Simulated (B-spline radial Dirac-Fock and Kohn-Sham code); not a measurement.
Ionisation of each subshell: Sg⁸⁸⁺

System: Sg⁸⁸⁺, [Ne] 3s2 3p6 (predicted ground configuration); nuclear rms radius 5.9666 fm (A = 269).

Input of the calculation (task.json; shells as n, l, electrons):

```json
{"items": [{
  "Z": 106,
  "q": 88,
  "cfg": [[1, 0, 2], [2, 0, 2], [2, 1, 6], [3, 0, 2], [3, 1, 6]],
  "A": 269,
  "rrms": 5.9666,
  "do": ["binding"]
}]}
```

Command: `python xray_run.py task.json out`

These are calculated numbers from an atomic code on a B-spline grid; the model is ΔSCF Dirac-Fock with Breit, self-energy and vacuum polarisation, finite nucleus, configuration average. The model has no electron correlation. Energies are counted from the vacuum level.

All terms are in eV, carry their sign (relaxation lowers the binding energy) and add up to the binding energy; ⟨r⟩ is the mean radius of the orbital in the initial state.

```csv
subshell,−ε (Koopmans),relaxation,Breit,QED,binding energy,⟨r⟩ (bohr)
K,174710.7,-49.10,-800.11,-430.37,173431.2,0.011
L1,41440.0,-10.74,-106.43,-80.24,41242.6,0.044
L2,40495.0,-15.30,-173.62,-13.71,40292.4,0.035
L3,32398.0,-9.46,-76.03,-12.42,32300.1,0.047
M1,16198.8,-1.34,-26.28,-20.70,16150.4,0.112
M2,15812.4,-1.84,-42.68,-4.47,15763.4,0.104
M3,13630.0,-1.13,-18.72,-4.38,13605.8,0.122
```

For the deepest level, K (1s), the Breit terms make up -0.461 % of the binding energy, QED -0.248 % and orbital relaxation -0.028 %.

Spin-orbit splittings: 2p 7992.3 eV, 3p 2157.6 eV.

Going to the tabulated ground configuration of the next ion removes an electron from M3 (3p3/2), computed at 13605.8 eV. NIST lists 13600 ± 300 eV as the ionisation energy of this species (theoretical), -5.78 eV from the computed value, within the stated uncertainty.
